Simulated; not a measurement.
Species: neutral flerovium. Configuration: [Rn] 5f14 6d10 7s2 7p2 (a chosen configuration; the ground configuration is not known). All-electron calculation, Dirac Kohn-Sham, OLYP, spin-unpolarised, spherical densities, point nucleus; open shells fill j = l - 1/2 first. Program: a radial shooting solver on a logarithmic mesh with Libxc functionals.

Normalised radial functions P(r) = r R(r) (large component), r in bohr:

r           6p3/2
0.000862   0.0027
0.001206   0.0048
0.001688   0.0087
0.002362   0.0153
0.003305   0.0267
0.004625   0.0454
0.006472   0.0747
0.009057   0.1171
0.01267    0.1708
0.01774    0.2226
0.02482    0.2398
0.03473    0.1712
0.0486    -0.0163
0.068     -0.2510
0.09516   -0.3035
0.1332     0.0156
0.1863     0.4144
0.2607     0.2220
0.3649    -0.4662
0.5106    -0.4920
0.7145     0.4382
0.9998     1.1074
1.399      0.8789
1.958      0.3572
2.74       0.0761
3.834      0.0076
5.364      0.0003
7.507      0.0000
10.5       0.0000
14.7       0.0000

6p3/2: eigenvalue -64.290 eV, 4 radial nodes at r = 0.0475, 0.132, 0.292, 0.621 bohr, <r> = 1.17 bohr, 90 % of the charge inside 1.66 bohr.

The calculation behind this took 0.35 s of wall time on one thread of Arm Neoverse N1. The host was shared, so the time is rough.
